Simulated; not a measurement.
One change: `OC(F)Cl` becomes `C[SiH2]C(F)Cl`.

PBE0-D4/def2-TZVP geometries, multiplicity 1. Each molecule was computed in one conformer, which needn't be the lowest.

```tsv
property	`OC(F)Cl`
LUMO energy (ωB97M-V/def2-TZVPP) / eV	2.37
HOMO energy (ωB97M-V/def2-TZVPP) / eV	-11.43
size of the dipole moment (B3LYP/def2-TZVPP) / D	0.82
HOMO–LUMO gap (B3LYP/def2-TZVPP) / eV	8.92
HOMO–LUMO gap (PBE/def2-TZVPP) / eV	6.86
HOMO energy (PBE0/def2-TZVPP) / eV	-9.08
```

Task: Give the same properties after the change, and the shifts. (An estimate is asked.)

Result: Computed: 
```json
{"property": "LUMO energy (ωB97M-V/def2-TZVPP) / eV", "`C[SiH2]C(F)Cl`": "1.87", "shift": "-0.50"}
{"property": "HOMO energy (ωB97M-V/def2-TZVPP) / eV", "`C[SiH2]C(F)Cl`": "-10.45", "shift": "0.98"}
{"property": "size of the dipole moment (B3LYP/def2-TZVPP) / D", "`C[SiH2]C(F)Cl`": "1.61", "shift": "0.79"}
{"property": "HOMO–LUMO gap (B3LYP/def2-TZVPP) / eV", "`C[SiH2]C(F)Cl`": "7.87", "shift": "-1.05"}
{"property": "HOMO–LUMO gap (PBE/def2-TZVPP) / eV", "`C[SiH2]C(F)Cl`": "5.97", "shift": "-0.89"}
{"property": "HOMO energy (PBE0/def2-TZVPP) / eV", "`C[SiH2]C(F)Cl`": "-8.18", "shift": "0.90"}
```

With PBE0 the HOMO rises by 0.90 eV and the LUMO falls by 0.29 eV, so the gap narrows by about 1.19 eV. PBE moves the HOMO by 0.72 eV and ωB97M-V by 0.98 eV. Dipoles are sizes alone; their direction can turn.

B3LYP here is the variant with VWN-RPA as its local correlation; programs differ in this.

Positive LUMOs are unbound, so they and the gaps depend on the basis.

Wall times of runs on species here (6 to 11 atoms): PBE0-D4/def2-TZVPP single point (2 runs), 1.7 to 2.6 s each on 2 to 4 threads; B97M-V/def2-TZVPP single point, 5.5 s on 2 threads; wB97M-V/def2-TZVPP single point (2 runs), 6 to 10 s each on 2 to 4 threads; PBE0-D4/def2-TZVP relaxation (2 runs), 13 to 21 s each on 2 to 4 threads; PBE0-D4/def2-TZVP vibrational analysis, 47 s on 2 threads. The processor was Arm Neoverse V2. The hosts were shared with other jobs. The program was a development build.
